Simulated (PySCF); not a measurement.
## Static response to an electric field

Species: C5H6FNSi.
SMILES with atom numbers: `[CH3:1][C:2]#[C:3][Si@@H:4]([C:5]#[N:6])[CH2:7][F:8]` (hydrogens: H9, H10, H11 on C1; H12 on Si4; H13, H14 on C7)

Structure used (GFN2-xTB), in Å, numbered top down from 1:
```
atom  x, y, z in Å
C1     3.1163   -0.4823    0.1816
C2     1.7231   -0.1132    0.1916
C3     0.5580    0.2017    0.1926
Si4   -1.2266    0.6384    0.2196
C5    -1.4832    2.0078   -1.0323
N6    -1.6372    2.8518   -1.7908
C7    -2.2785   -0.8200   -0.4614
F8    -2.2304   -1.8931    0.4062
H9     3.3439   -1.0474   -0.7219
H10    3.7386    0.4118    0.2071
H11    3.3418   -1.0987    1.0514
H12   -1.7163    1.0868    1.5242
H13   -3.3355   -0.5585   -0.5690
H14   -1.9146   -1.1854   -1.4261
```

Level: B3LYP/def2-SVPD (PySCF), static field, nuclei fixed, core orbitals frozen in the response. The polarisability tensor in these axes (au):

```
x   112.03  -9.81   4.85
y    -9.81  84.48  -8.51
z     4.85  -8.51  73.73
```

Question: What are the eigenvalues, a third of the trace, and Δα (Δα² = ½Σ(αi − αj)² over the three pairs)?

Answer: Principal values 69.03, 84.78 and 116.42 au; mean 90.08 au = 13.35 Å³ = 14.85 × 10⁻⁴⁰ C²·m²/J; Δα = 41.81 au (46 % of the mean).

Question: What is the dipole moment, and where does it point?

Answer: (2.34, -2.01, 1.34) D, 3.37 D in size, pointing from the negative to the positive side. Measured along this direction, the outermost atoms are N6 at the negative end and H11 at the positive end.

Question: What would n − 1 = 2πNα be for an ideal gas of these molecules at 500 K and 1 atm, electronic part alone?

Answer: N = p/kT = 1.4678 × 10¹⁹ cm⁻³, so n − 1 = 2π × N × 13.35 × 10⁻²⁴ cm³ = 1231 × 10⁻⁶ at long wavelengths, for an ideal gas.

Question: In TDDFT the mean static polarisability is Σ f/ω² over all singlet excitations (ω in hartree). How much of it do the 8 lowest give? Their energies (eV) and oscillator strengths: 5.75, 0.0026; 5.91, 0.0060; 5.95, 0.0064; 6.58, 0.0327; 6.66, 0.0425; 6.78, 0.0305; 6.93, 0.0049; 7.06, 0.0221.

Answer: They add up to 2.48 au, 2.8 % of the 90.08 au; the largest single term is 0.71 au, from the state at 6.66 eV. Terms in order: 0.06, 0.13, 0.13, 0.56, 0.71, 0.49, 0.08, 0.33 au. Higher excitations give the rest. The strengths listed sum to 0.148.

Question: Find the Langevin capture rate constant for H3O+ (19.018 u) meeting this molecule (127.025 u), k = 2.342 × 10⁻⁹ cm³/s × √(α in Å³ / reduced mass in u).

Answer: The reduced mass is 16.54 u, so k = 2.10 × 10⁻⁹ cm³/s. The formula leaves out the permanent dipole, which adds to the capture rate.

Question: What are the principal values of the traceless quadrupole moment, Θ = ½Σq(3rr − r²1), about the centre of nuclear charge?

Answer: -24.93, 4.89, 20.04 D·Å. The values depend on the origin, since the dipole doesn't vanish. The electronic extent ⟨r²⟩ about the same centre is 1575 bohr², a root-mean-square distance of 2.59 Å for the 66 electrons.

Question: In a dilute gas of rigid molecules at 400 K, how does the orientational term μ²/3kT compare with the electronic polarisability?

Answer: In Gaussian units μ²/3kT = 68.35 Å³ against 13.35 Å³, a ratio of 5.12; the Debye molar polarisation (4π/3)N_A(α + μ²/3kT) is 206.1 cm³/mol, leaving out the vibrational part.

One conformer (not necessarily the lowest) at the GFN2-xTB geometry, without solvent, vibrations or thermal averaging. GFN2-xTB frequencies show an imaginary mode (27i cm⁻¹), so this geometry is no minimum at that level.

Timing: the TDDFT B3LYP/def2-SVPD run behind this (14 atoms in its input) took 77 s on one thread of Arm Neoverse N1, with a peak memory of 0.85 GiB. The host was shared with other jobs, which can slow a run.
